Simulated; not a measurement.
Consider the redistribution: `ClBB[SeH]` + `C[O][SnH2][F]` → `FBBCl` + `C[O][SnH2][SeH]`.

Calculated with an electronic-structure code (gas phase, PBE0-D4/def2-TZVP geometries, no zero-point term in ΔE). CBS: MP2 limit from def2 TZ/QZ plus the TZ coupled-cluster correction, frozen cores. Functionals use def2-TZVPP. B3LYP here is the variant with VWN-RPA as its local correlation; programs differ in this. HSE06 is defined as in plane-wave codes. Elements past krypton have def2 core potentials. For Se, Sn outer-core shells are correlated without core-valence functions, which leaves a few kJ/mol of doubt a bond. Scalar relativity is left out up to krypton. Each species was taken in one conformer, which may not be the lowest.

| level | ΔE (kJ/mol) | difference from CCSD(T)/CBS |
| --- | --- | --- |
| LDA (SPW92) | -53.1 | 0.6 |
| PBE-D4 | -47.4 | 6.3 |
| revPBE-D4 | -43.7 | 10.0 |
| BLYP-D4 | -50.3 | 3.4 |
| r2SCAN-D4 | -48.3 | 5.4 |
| B97M-V | -42.0 | 11.7 |
| PBE0-D4 | -55.0 | -1.3 |
| B3LYP-D4 | -56.6 | -2.9 |
| r2SCANh-D4 | -51.5 | 2.2 |
| r2SCAN0-D4 | -55.9 | -2.2 |
| HSE06-D4 | -55.4 | -1.7 |
| BHLYP-D4 | -64.8 | -11.1 |
| CAM-B3LYP-D4 | -57.1 | -3.4 |
| ωB97M-V | -57.3 | -3.6 |
| B2PLYP | -54.6 | -0.9 |
| PBE-QIDH | -56.6 | -2.9 |
| PBE | -46.8 | 6.9 |
| revPBE | -45.3 | 8.4 |
| BLYP | -50.1 | 3.6 |
| r2SCAN | -48.0 | 5.7 |
| PBE0 | -54.4 | -0.7 |
| B3LYP | -55.9 | -2.2 |
| r2SCAN0 | -55.6 | -1.9 |
| HSE06 | -54.7 | -1.0 |
| BHLYP | -62.6 | -8.9 |
| CAM-B3LYP | -56.4 | -2.7 |
| LC-ωPBE | -50.3 | 3.4 |
| HF/def2-SVP | -80.0 | -26.3 |
| MP2/def2-SVP | -62.5 | -8.8 |
| CCSD(T)/def2-SVP | -64.8 | -11.1 |
| HF/def2-TZVPP | -71.5 | -17.8 |
| MP2/def2-TZVPP | -54.5 | -0.8 |
| SCS-MP2/def2-TZVPP | -54.7 | -1.0 |
| CCSD/def2-TZVPP | -56.6 | -2.9 |
| HF/def2-QZVPP | -69.5 | -15.8 |
| MP2/def2-QZVPP | -53.8 | -0.1 |
| SCS-MP2/def2-QZVPP | -54.0 | -0.3 |
| HF/CBS(def2) | -69.2 | -15.5 |
| MP2/CBS(def2) | -54.6 | -0.9 |
| CCSD/CBS(def2) | -56.8 | -3.1 |
| CCSD(T)/CBS | -53.7 | 0 |

Problem. What do rigid-rotor, harmonic-oscillator terms from PBE0-D4/def2-TZVP frequencies (298.15 K, 1 bar) make of the CCSD(T)/CBS value? (An estimate is asked.)

Solution. The calculation gave: ΔZPE = -0.4 kJ/mol, ΔH = -52.8 kJ/mol, ΔS = 7 J/(mol·K), ΔG = -54.8 kJ/mol.

Largest T1 diagnostic among the species: 0.014.

In def2-TZVPP, CCSD(T) changes the Hartree–Fock value by +17.9 kJ/mol (the triples alone add +3.0 kJ/mol) and MP2 changes it by +17.1 kJ/mol. Leaving LDA and LC-ωPBE aside and taking each functional with its dispersion term where it has one, the values spread over 22.8 kJ/mol, from BHLYP-D4 to B97M-V. LDA lies −6.3 kJ/mol from PBE without D4. From BLYP to BHLYP (50 % exact exchange), in def2-TZVPP and without D4, ΔE moves by −12.5 kJ/mol.

CCSD(T)/CBS has its own doubt, a few kJ/mol and more with outer-core shells, so smaller differences from it don't rank the levels.

Wall times of runs on species here (6 to 10 atoms): revPBE-D4/def2-TZVPP single point (4 runs), 0.55 to 4.6 s each; PBE0-D4/def2-TZVPP single point (4 runs), 0.7 to 8 s each; CAM-B3LYP-D4/def2-TZVPP single point (4 runs), 0.9 to 10 s each; r2SCAN0-D4/def2-TZVPP single point (4 runs), 1.1 to 12 s each; wB97M-V/def2-TZVPP single point (4 runs), 2.5 to 27 s each; PBE0-D4/def2-TZVP vibrational analysis (4 runs), 21 s to 7.6 min each. They ran on 2 to 4 threads of AMD EPYC 9B45 or Arm Neoverse V2 (where recorded). Some hosts were shared with other jobs. The program was a development build.
